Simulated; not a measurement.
Computed with an electronic-structure code on PBE0-D4/def2-TZVP structures; ΔE is electronic, products minus reactants. CBS: MP2 limit from def2 TZ/QZ plus the TZ coupled-cluster correction, frozen cores. This one scheme is used for every species. Functionals use def2-TZVPP. HSE06 is defined as in plane-wave codes. Elements past krypton have def2 core potentials. For Sn outer-core shells are correlated without core-valence functions, which leaves a few kJ/mol of doubt a bond. One conformer a species, not always the lowest.

Consider the ligand exchange at the Sn–Cl bond: `C[S][Sn][Cl]` + `O[SiH3]` → `C[S][Sn][O][SiH3]` + HCl.

Task: Is it downhill or uphill in electronic energy at CCSD(T)/CBS, and by how much? (Estimate.)

Result: the program gave: Uphill: ΔE = +49.2 kJ/mol.

Task: What do these levels give: r2SCANh-D4, HSE06-D4, PBE0, HF/def2-SVP, CCSD/def2-SVP, MP2/def2-QZVPP? (Best estimate.)

Result: The calculation gave: r2SCANh-D4 56.2, HSE06-D4 59.3, PBE0 62.0, HF/def2-SVP 61.3, CCSD/def2-SVP 41.5, MP2/def2-QZVPP 49.5 kJ/mol.

Largest T1 diagnostic among the species: 0.016.

In def2-TZVPP, CCSD(T) changes the Hartree–Fock value by −16.5 kJ/mol (the triples alone add −1.8 kJ/mol) and MP2 changes it by −13.9 kJ/mol. The D4 term adds −5.5 kJ/mol with B3LYP and −3.4 kJ/mol with PBE0; it sums over pairs of atoms, weighted by their polarisabilities, and B3LYP, whose exchange is more repulsive, gets the larger term. From r2SCAN to r2SCAN0 (25 % exact exchange), in def2-TZVPP and without D4, ΔE moves by +3.4 kJ/mol.

B3LYP here is the variant with VWN-RPA as its local correlation; programs differ in this.

Wall times of runs on species here (2 to 11 atoms): CCSD(T)/def2-SVP single point (4 runs), 0.1 to 10 s each on 2 threads, plus one NVIDIA H100 GPU for one of the runs; PBE0-D4/def2-TZVP relaxation (4 runs), 0.65 to 70 s each on 2 threads, plus one NVIDIA H100 GPU for one of the runs. The processor was AMD EPYC 7R13 (where recorded). Some hosts and some GPUs were shared, so the times are rough. The program was a development build.
